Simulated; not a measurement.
Isolated molecules relaxed with PBE0-D4/def2-TZVP; ΔE leaves out vibrations. CCSD(T)/CBS adds triple-zeta CCSD(T) − MP2 to the extrapolated MP2 energy (def2 sets, frozen cores). Double bonds are as drawn, so ΔE can hold a change between cis and trans. Functionals use def2-TZVPP. One conformer a species, not always the lowest. Close contacts that the SMILES don't draw, and that count in the energies: H···Al 2.01 Å in `[AlH2][S][AlH][SiH3]`.

`[AlH2][S][AlH][SiH3]` + `C/N=C\N` → `C/N=C/N[SiH3]` + `[AlH2][S][AlH2]`  (cleavage of the Si–Al bond)

```
         level  ΔE (kcal/mol)
       PBE0-D4           -6.7
MP2/def2-QZVPP          -14.0
```

Q: What does CCSD(T)/CBS give? (Estimate.)

A: Computed: -11.7 kcal/mol. The listed levels differ from it by 5.0, -2.3 kcal/mol.

Largest T1 diagnostic among the species: 0.013.

In def2-TZVPP, CCSD(T) changes the Hartree–Fock value by +9.2 kcal/mol (the triples alone add +1.3 kcal/mol) and MP2 changes it by +7.2 kcal/mol. From PBE to PBE0 (25 % exact exchange), in def2-TZVPP and without D4, ΔE moves by −1.5 kcal/mol.

CCSD(T)/CBS has its own doubt, a few kJ/mol and more with outer-core shells, so smaller differences from it don't rank the levels.

Wall-clock times of runs on species here (7 to 13 atoms): PBE0-D4/def2-TZVPP single point (4 runs), 2.4 to 8.5 s each; CCSD(T)/def2-TZVPP single point (4 runs), 18 s to 10 min each. They ran on 2 to 4 threads of various Arm Neoverse and Intel Xeon processors. The hosts were shared, so the times are rough. The program was a development build.
